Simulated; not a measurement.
`[AlH2][NH]CS`. Charge 0, multiplicity 1.

```xyz
10

Al    0.315   -0.236   -1.892
N     0.047    0.520   -0.307
C     0.305   -0.043    0.979
S    -1.140   -0.761    1.854
H     1.045   -1.640   -1.895
H    -0.150    0.569   -3.171
H    -0.436    1.406   -0.244
H     0.772    0.672    1.659
H     0.986   -0.893    0.884
H    -1.744    0.406    2.133
```

(1) List the harmonic frequencies (cm⁻¹, unscaled) at PBE0-D4/def2-TZVP. (An estimate is asked.)

(2) Is this a minimum?

(3) Give the ideal-gas thermochemistry at 298.15 K and 1 bar (rigid rotor, harmonic oscillator; point group C1, symmetry number 1).

Results:

(1) The program gave: 58, 185, 219, 243, 369, 535, 572, 597, 675, 717, 771, 802, 1010, 1155, 1228, 1312, 1418, 1472, 1939, 1949, 2707, 3061, 3115, 3595.

(2) Yes, all 24 modes are real.

(3) Zero-point energy 177.7 kJ/mol; H(298) − E = 197.5 kJ/mol; entropy 336.3 J/(mol·K), of which translation 165.1, rotation 110.7, vibration 60.5; G(298) − E = 97.3 kJ/mol. Modes under 100 cm⁻¹ are hindered rotations or soft bends, so the harmonic entropy is rough.

Wall-clock times of runs on this molecule (10 atoms): PBE0-D4/def2-TZVP relaxation, 32 s; PBE0-D4/def2-TZVP vibrational analysis, 2.2 min. They ran on 2 threads of AMD EPYC 9R14. The hosts were shared with other jobs. The program was a development build.
